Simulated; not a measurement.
Species: Pr IV. Configuration: [Xe] 4f2 (the NIST ground configuration). Method: Dirac Kohn-Sham, PBE, spin-unpolarised, spherical densities, point nucleus; open shells are shared between the two j in proportion to 2j + 1; computed with a radial shooting solver on a logarithmic mesh with Libxc functionals.

Radial electron density D(r) = 4 pi r^2 rho(r):

| r (bohr) | D(r) (e/bohr) |
|---|---|
| 0.002261 | 11.28 |
| 0.00259 | 13.86 |
| 0.002967 | 16.95 |
| 0.003427 | 20.82 |
| 0.003926 | 25.08 |
| 0.004534 | 30.28 |
| 0.005195 | 35.80 |
| 0.005951 | 41.86 |
| 0.006873 | 48.72 |
| 0.007874 | 55.39 |
| 0.009021 | 61.94 |
| 0.01042 | 68.34 |
| 0.01194 | 73.41 |
| 0.01379 | 77.27 |
| 0.01579 | 79.13 |
| 0.01809 | 79.11 |
| 0.0209 | 77.25 |
| 0.02394 | 74.38 |
| 0.02765 | 71.28 |
| 0.03168 | 69.63 |
| 0.03629 | 70.47 |
| 0.04191 | 74.84 |
| 0.04802 | 82.00 |
| 0.05502 | 90.60 |
| 0.06354 | 98.51 |
| 0.07279 | 102.0 |
| 0.08407 | 99.72 |
| 0.09631 | 92.41 |
| 0.1103 | 83.23 |
| 0.1274 | 76.32 |
| 0.146 | 75.84 |
| 0.1673 | 80.91 |
| 0.1932 | 87.33 |
| 0.2213 | 87.81 |
| 0.2556 | 78.23 |
| 0.2928 | 61.73 |
| 0.3355 | 44.87 |
| 0.3875 | 34.19 |
| 0.4439 | 33.01 |
| 0.5127 | 36.74 |
| 0.5873 | 38.56 |
| 0.6729 | 35.22 |
| 0.7771 | 27.30 |
| 0.8903 | 19.34 |
| 1.02 | 13.68 |
| 1.178 | 10.58 |
| 1.35 | 9.130 |
| 1.559 | 7.662 |
| 1.786 | 5.819 |
| 2.046 | 3.803 |
| 2.363 | 2.014 |
| 2.707 | 0.9179 |
| 3.101 | 0.3451 |
| 3.582 | 0.09682 |
| 4.104 | 0.02262 |
| 4.739 | 0.003598 |
| 5.43 | 0.0004676 |

D(r) has 4 maxima, at r = 0.0168, 0.0746, 0.209, 0.578 bohr, and minima at 0.0327, 0.138, 0.423 bohr, inside which lie 2.02, 11.21, 29.07 electrons.

The run behind this took 0.11 s (wall time) on one thread (processor not recorded).
